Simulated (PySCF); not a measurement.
Isomers of C3H10O3Si2, one GFN2-xTB conformer each. Single-point energies are computed at PBE0/pcSseg-1 (PySCF, gas phase, no added dispersion term), electronic only.

```
                  SMILES  GFN2-xTB relative energy (kJ/mol)
     [SiH3]O[SiH]1OCCCO1                                0.0
   O=C(O)CO[SiH2]C[SiH3]                              440.4
C[SiH2]O[Si@@H](C)C(=O)O                              321.4
```

Conformers: `[SiH3:1][O:2][SiH:3]1[O:4][CH2:5][CH2:6][CH2:7][O:8]1` with Si1–O2–Si3–O4 70°, O2–Si3–O4–C5 -142°, Si3–O4–C5–C6 -16°, O4–C5–C6–C7 58°, C5–C6–C7–O8 -59°; `[O:1]=[C:2]([OH:3])[CH2:4][O:5][SiH2:6][CH2:7][SiH3:8]` with O1–C2–O3–H 0°, O1–C2–C4–O5 0°, C2–C4–O5–Si6 -1°, C4–O5–Si6–C7 180°, O5–Si6–C7–Si8 176°; `[CH3:1][SiH2:2][O:3][Si@@H:4]([CH3:5])[C:6](=[O:7])[OH:8]` with C1–Si2–O3–Si4 -47°, Si2–O3–Si4–C5 -131°, O3–Si4–C6–O7 7°, Si4–C6–O8–H -179°.

Task: What does PBE0/pcSseg-1 give for the same structures?

Result: 
```json
{"SMILES": "[SiH3]O[SiH]1OCCCO1", "PBE0/pcSseg-1 E (Eh)": "-924.45593", "PBE0/pcSseg-1 (kJ/mol)": "0.0", "GFN2-xTB (kJ/mol)": "0.0", "point group": "–"}
{"SMILES": "C[SiH2]O[Si@@H](C)C(=O)O", "PBE0/pcSseg-1 E (Eh)": "-924.43119", "PBE0/pcSseg-1 (kJ/mol)": "65.0", "GFN2-xTB (kJ/mol)": "321.4", "point group": "C1"}
{"SMILES": "O=C(O)CO[SiH2]C[SiH3]", "PBE0/pcSseg-1 E (Eh)": "-924.35879", "PBE0/pcSseg-1 (kJ/mol)": "255.1", "GFN2-xTB (kJ/mol)": "440.4", "point group": "near Cs"}
```

Both levels put the same isomer lowest; measured from each level's own lowest isomer, the values differ by up to 256.4 kJ/mol (C[SiH2]O[Si@@H](C)C(=O)O: 321.4 against 65.0). As drawn, the highest has a C=O bond, an O–H bond and a C(=O)–O unit, which the lowest lacks.

Task: Which frontier levels, dipoles and rotational constants go with these structures?

Result: 
```
                  SMILES  HOMO (eV, PBE0/pcSseg-1)  LUMO (eV)  dipole (D)       A, B, C (MHz)
     [SiH3]O[SiH]1OCCCO1                     -8.13       0.56        2.64  3202, 859.2, 779.2
C[SiH2]O[Si@@H](C)C(=O)O                     -7.71      -0.50        1.23  1950, 967.1, 707.8
   O=C(O)CO[SiH2]C[SiH3]                     -7.99      -0.24        3.44  5122, 529.6, 488.5
```

Task: As an exercise, what shares would exp(−E/RT) give at 2000 K from these electronic energies alone (no entropy, no degeneracies)?

Result: RT = 16.629 kJ/mol: [SiH3]O[SiH]1OCCCO1 98.0 %, C[SiH2]O[Si@@H](C)C(=O)O 2.0 %, O=C(O)CO[SiH2]C[SiH3] under 0.1 %.

Run times: 3 timed runs behind this (PBE0/pcSseg-1 NMR shielding; inputs of 18 atoms) needed 38 to 79 s of wall time each, on one thread of Arm Neoverse N1 or Arm Neoverse V1. The hosts were shared with other jobs, which can slow a run.
